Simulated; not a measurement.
Species: CHF, SMILES `[CH]F` (charge 0, multiplicity 3).

Task: Give a relaxed geometry from PBE0-D3(BJ)/def2-TZVP run with an electronic-structure code.

Result: The end point of this relaxation, the bent triplet (an excited state: the ground state of CHF is a singlet).
Z-matrix (Å, degrees):
```
C
F 1 1.3048
H 1 1.0888 2 121.84
```
